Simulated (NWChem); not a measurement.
System: GaNH₃F₃; SMILES of its parts N.[F][Ga]([F])[F]

Input file for NWChem:

```
start job
memory heap 200 mb stack 900 mb global 1100 mb
geometry units angstroms noautoz
  Ga     0.000000     0.000000     0.178814
  F      0.678708     1.589640     0.484278
  F      1.037315    -1.382598     0.484278
  F     -1.716022    -0.207042     0.484278
  N      0.000000     0.000000    -1.874579
  H     -0.951147    -0.116495    -2.228033
  H      0.576461    -0.765470    -2.228033
  H      0.374686     0.881965    -2.228033
end
basis spherical
  Ga library def2-tzvpp
  F library def2-tzvpp
  N library def2-tzvpp
  H library def2-tzvpp
end
dft
  xc b3lyp
  iterations 150
  semidirect filesize 400000000
  mulliken
end
task dft energy
```

Geometry: optimised at PBE0/def2-SVP. B3LYP is NWChem's, with the RPA form of VWN correlation.

Give the results of this calculation. (B3LYP/def2-TZVPP.) Quantities: basis functions; energy (Ha); highest occupied level (eV); orbital gap (eV); dipole (D).


```
Item                            Value
---------------------------  --------
number of basis functions         214
energy (Ha)                  -2281.34
highest occupied level (eV)    -10.05
orbital gap (eV)                 8.88
dipole (D)                       6.44
```
